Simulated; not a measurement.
Input:

Input:
```yaml
crystal:
  periodic: [false, false, false]
  atoms:
    - {symbol: Cu, position_ang: [0.00000000, 0.00000000, 0.00000000]}
    - {symbol: Cl, position_ang: [0.00000000, 0.00000000, 2.07967726]}
    - {symbol: Cl, position_ang: [-0.00000000, -0.00000000, -2.07967726]}
basis:
  gaussian:
    orbitals: def2-TZVP
hamiltonian:
  xc: {name: SVWN5}
magnetization: {spin_polarized: true, initial_magnetization: 1}
relax: {f_tol: 0.003, max_steps: 100}
```

Task: What final total energy does it print?

Result: -2555.31311 Eh (SVWN5/def2-TZVP). The basis has 119 functions.

The spin state was set by rule; other spins were not relaxed.
